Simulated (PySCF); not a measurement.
Isomers of C7H9F, from PBE0-D3(BJ)/def2-SVP geometry optimisation, gas phase in PySCF. One conformer each, no zero-point energy, no frequencies.

Problem. Which isomer lies lowest at this level?
A. `[CH2:1]=[CH:2]/[CH:3]=[C:4](/[F:5])[C:6](=[CH2:7])[CH3:8]` with C1–C2–C3–C4 179°, C3–C4–C6–C7 -179°: A = 3417, B = 1331, C = 963.8 MHz, dipole 1.57 D
B. `[CH2:1]=[C:2]1[CH2:3][C@@H:4]([F:5])/[C:6]1=[CH:7]/[CH3:8]` with C1–C2–C3–C4 -162°, C2–C3–C4–F5 -131°, C3–C4–C6–C7 -158°, C1–C2–C6–C4 161°: A = 2591, B = 1839, C = 1128 MHz, dipole 1.45 D
C. `[CH3:1][CH2:2][C:3]1=[CH:4][CH2:5][C:6]([F:7])=[CH:8]1` with C1–C2–C3–C4 -114°: A = 4522, B = 1240, C = 1041 MHz, dipole 1.16 D

Solution. C. That is `CCC1=CCC(F)=C1`, 21.0 kcal/mol below the next.

```csv
SMILES,mapped SMILES,E (Eh),relative (kcal/mol),relative (kJ/mol),dipole (D)
CCC1=CCC(F)=C1,[CH3:1][CH2:2][C:3]1=[CH:4][CH2:5][C:6]([F:7])=[CH:8]1,-371.29071,0.0,0.0,1.16
C=C/C=C(/F)C(=C)C,[CH2:1]=[CH:2]/[CH:3]=[C:4](/[F:5])[C:6](=[CH2:7])[CH3:8],-371.25730,21.0,87.7,1.57
C=C1C[C@@H](F)/C1=C/C,[CH2:1]=[C:2]1[CH2:3][C@@H:4]([F:5])/[C:6]1=[CH:7]/[CH3:8],-371.25349,23.4,97.7,1.45
```

As drawn, the highest has a four-membered ring, which the lowest lacks.

Timing: 3 timed runs behind this (PBE0-D3(BJ)/def2-SVP geometry optimisation; inputs of 17 atoms) needed 49 s to 3.6 min of wall time each, on one thread of Arm Neoverse V2 or Intel Xeon Platinum 8488C (where recorded). Some hosts were shared, so the times are rough.
